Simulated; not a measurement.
Values are calculated unless marked as measured or tabulated.
All-electron atom: Fr12+ in [Xe] 4f14 5d7.

Level of theory: Dirac Kohn-Sham, PBE, spin-unpolarised, spherical densities, finite nucleus; open shells fill j = l - 1/2 first; Fermi nuclear charge, rms radius 5.6951 fm (a radial shooting solver on a logarithmic mesh with Libxc functionals).

Energy parts (eV):
total: -660604.71
kinetic: 786603.77
electron-nucleus: -1671050.76
Hartree: 235427.88
exchange-correlation: -11585.60

Orbitals (lengths in bohr, moments of r in powers of bohr):
| orbital | occ. | eigenvalue (eV) | <r> |
|---|---|---|---|
| 1s1/2 | 2 | -101302.2 | 0.01481 |
| 2s1/2 | 2 | -18678.43 | 0.06149 |
| 2p1/2 | 2 | -17997.29 | 0.05011 |
| 2p3/2 | 4 | -15088.31 | 0.05966 |
| 3s1/2 | 2 | -4755.339 | 0.1598 |
| 3p1/2 | 2 | -4443.598 | 0.1506 |
| 3p3/2 | 4 | -3783.334 | 0.1679 |
| 3d3/2 | 4 | -3275.221 | 0.1453 |
| 3d5/2 | 6 | -3137.573 | 0.1504 |
| 4s1/2 | 2 | -1298.173 | 0.3498 |
| 4p1/2 | 2 | -1159.660 | 0.3492 |
| 4p3/2 | 4 | -992.2959 | 0.3844 |
| 4d3/2 | 4 | -767.6066 | 0.3842 |
| 4d5/2 | 6 | -736.3995 | 0.3951 |
| 4f5/2 | 6 | -442.5887 | 0.3922 |
| 4f7/2 | 8 | -434.8938 | 0.3977 |
| 5s1/2 | 2 | -409.3222 | 0.7388 |
| 5p1/2 | 2 | -357.3340 | 0.7713 |
| 5p3/2 | 4 | -319.1742 | 0.8429 |
| 5d3/2 | 4 | -241.1806 | 0.9389 |
| 5d5/2 | 3 | -235.1908 | 0.9613 |
| 5f5/2 | 0 | -150.3706 | 1.218 |
| 5f7/2 | 0 | -149.3820 | 1.228 |
| 6s1/2 | 0 | -183.0226 | 1.435 |
| 6p1/2 | 0 | -163.9375 | 1.525 |
| 6p3/2 | 0 | -152.7142 | 1.631 |

The highest occupied level is 5d5/2 at -235.19 eV. The electron density at the nucleus is 4.086e+06 e/bohr^3. For comparison, the ionisation energy in NIST's Atomic Spectra Database is 245 eV (theoretical). In exact Kohn-Sham theory the highest level is minus the ionisation energy, but local and semilocal functionals leave it too shallow, through self-interaction and a potential that decays too fast; potentials with the right tail come closer. Summed over all electrons, <r^2> = 18.92 bohr^2, which gives a Langevin (diamagnetic) susceptibility term of -15 x 10^-6 cm^3/mol. The density falls to 0.001 e/bohr^3 at r = 2.18 bohr.

Beside tabulated values, note that spin-unpolarised runs miss the spin-polarisation part of the exchange energy of open shells.

Timing: the calculation behind this took 0.23 s (wall time) on one thread (processor not recorded).
